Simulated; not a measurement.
`C/C=C/[SiH2]C` + `BN[SiH](C)C` → `BN([SiH2]C)[SiH](C)C` + `C=CC`  (ligand exchange at the Si–C bond)

Calculated with an electronic-structure code (gas phase, PBE0-D4/def2-TZVP geometries, no zero-point term in ΔE). CCSD(T)/CBS adds triple-zeta CCSD(T) − MP2 to the extrapolated MP2 energy (def2 sets, frozen cores). DFT in def2-TZVPP. B3LYP here is the variant with VWN-RPA as its local correlation; programs differ in this. Each species was taken in one conformer, which may not be the lowest.

```tsv
level	ΔE (kcal/mol)
B3LYP	-7.9
MP2/def2-SVP	-10.3
```

Question: What does CCSD(T)/CBS give? (Best estimate.)

Answer: Computed: -11.2 kcal/mol. The listed levels differ from it by 3.3, 0.9 kcal/mol.

Largest T1 diagnostic among the species: 0.011.

From BLYP to BHLYP (50 % exact exchange), in def2-TZVPP and without D4, ΔE moves by −2.4 kcal/mol. At CCSD(T), def2-SVP lies +0.9 kcal/mol from the extrapolated value and def2-TZVPP +0.1 kcal/mol.

CCSD(T)/CBS has its own doubt, a few kJ/mol and more with outer-core shells, so smaller differences from it don't rank the levels.

Wall-clock times of runs on species here: CCSD(T)/def2-TZVPP single point (4 runs), 11 s to 12 min each. They ran on 2 to 4 threads of various AMD EPYC, Arm Neoverse and Intel Xeon processors (where recorded), plus one NVIDIA H100 GPU for one of the runs. Some shared hosts and GPUs; development build.
